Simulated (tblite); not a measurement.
Method: GFN2-xTB as coded in tblite; computed harmonic values from a numerical Hessian at the method's own geometry, unscaled. Against measured fundamentals such values can be off by several per cent, at times by over 20. Modes of hydrogen on silicon can be 10 to 20 % off. One conformer each. Thermal functions are those of the rigid rotor and harmonic oscillator, without mixing of conformers.

Question: Order these by their ideal-gas entropy at 200 K and 1 bar, highest first (J/(mol K)).
A. `C#CC1=C[SiH2]CC1`
B. `C#C[SiH]1CC=CC1`
C. `FC(F)O[C@H]1[C@H](CC#N)O1`
D. `F[Si@H]1OC[SiH2]O1`
E. `CCOC1=NOC=C1O[SiH3]`
F. `O([SiH2]CC[SiH3])[C@]12C[C@@H]2C1`

Answer: F (411.9), E (375.4), C (368.5), B (324.1), A (317.4), D (309.9).

| SMILES | atoms | mass (u) | symmetry number | modes under 300 cm⁻¹ | ZPE (kJ/mol) | S translation (J/(mol K)) | S rotation | S vibration | S | Cp |
| --- | --- | --- | --- | --- | --- | --- | --- | --- | --- | --- |
| [SiH3]CC[SiH2]O[C@]12C[C@H]1C2 | 23 | 158.06 | 1 | 9 | 460.2 | 163.7 | 123.3 | 124.9 | 411.9 | 143.4 |
| CCOc1nocc1O[SiH3] | 19 | 159.04 | 1 | 9 | 355.2 | 163.8 | 121.5 | 90.1 | 375.4 | 129.1 |
| N#CC[C@@H]1O[C@H]1OC(F)F | 15 | 149.03 | 1 | 7 | 259.4 | 163.0 | 119.6 | 85.9 | 368.5 | 112.0 |
| C#C[SiH]1CC=CC1 | 15 | 108.04 | 1 | 5 | 297.4 | 159.0 | 112.2 | 52.9 | 324.1 | 96.7 |
| C#CC1=C[SiH2]CC1 | 15 | 108.04 | 1 | 4 | 293.0 | 159.0 | 112.2 | 46.3 | 317.4 | 96.3 |
| F[Si@H]1OC[SiH2]O1 | 11 | 123.98 | 1 | 4 | 168.5 | 160.7 | 110.1 | 39.1 | 309.9 | 87.9 |

Entropies and Cp are for 200 K and 1 bar.

Cost: 6 timed runs behind this (GFN2-xTB harmonic vibrations; inputs of 11 to 23 atoms) took 0.3 to 1.4 s of wall time each (median 0.88 s), on one thread of various Arm Neoverse and Intel Xeon processors. The hosts were shared, so the times are rough.
